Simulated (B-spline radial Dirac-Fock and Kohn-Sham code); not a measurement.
EELS cross sections of the Fe L2 (2p1/2) edge

System: atomic iron, 1s2 2s2 2p6 3s2 3p6 3d6 4s2. The computed values come from a radial B-spline solver: the first Born approximation with generalised oscillator strengths from a Dirac-Hartree-Slater potential (longitudinal and transverse terms; continuum final states only, so no white lines or fine structure). The edge is taken at 719.9 eV (tabulated value).

Generalised oscillator strength df/dE of the whole subshell in 10⁻³ per eV, against momentum transfer:

| q (1/a₀) | 1 eV above | 40 eV above | 100 eV above | 125 eV above |
| --- | --- | --- | --- | --- |
| 0.0400 | 1.95 | 3.60 | 3.03 | 2.81 |
| 0.0527 | 1.95 | 3.60 | 3.03 | 2.81 |
| 0.0695 | 1.95 | 3.60 | 3.03 | 2.81 |
| 0.0916 | 1.95 | 3.60 | 3.03 | 2.81 |
| 0.121 | 1.95 | 3.60 | 3.03 | 2.81 |
| 0.159 | 1.95 | 3.60 | 3.03 | 2.81 |
| 0.210 | 1.94 | 3.60 | 3.03 | 2.81 |
| 0.277 | 1.94 | 3.59 | 3.03 | 2.81 |
| 0.365 | 1.94 | 3.59 | 3.02 | 2.81 |
| 0.481 | 1.93 | 3.57 | 3.02 | 2.80 |
| 0.634 | 1.92 | 3.55 | 3.01 | 2.79 |
| 0.836 | 1.90 | 3.52 | 2.98 | 2.78 |
| 1.10 | 1.87 | 3.45 | 2.95 | 2.75 |
| 1.45 | 1.81 | 3.35 | 2.89 | 2.70 |
| 1.91 | 1.72 | 3.17 | 2.78 | 2.62 |
| 2.52 | 1.58 | 2.89 | 2.60 | 2.47 |
| 3.33 | 1.38 | 2.47 | 2.30 | 2.22 |
| 4.39 | 1.10 | 1.90 | 1.85 | 1.82 |
| 5.78 | 0.764 | 1.25 | 1.28 | 1.29 |
| 7.62 | 0.438 | 0.665 | 0.712 | 0.727 |
| 10.0 | 0.194 | 0.276 | 0.303 | 0.313 |
| 13.2 | 0.0662 | 0.0892 | 0.0990 | 0.103 |
| 17.5 | 0.0180 | 0.0226 | 0.0252 | 0.0262 |
| 23.0 | 0.00386 | 0.00441 | 0.00495 | 0.00514 |
| 30.3 | 0.000617 | 0.000653 | 0.000730 | 0.000758 |
| 40.0 | 7.15e-05 | 7.25e-05 | 8.05e-05 | 8.34e-05 |

As q goes to zero the values tend to the optical oscillator strength. At 125 eV above the edge the largest value on this grid is at q = 0.0400 per a₀; a free electron at rest would take up the loss of 845 eV at q = 7.88 per a₀, where the Bethe ridge forms once the loss is well above the edge energy.
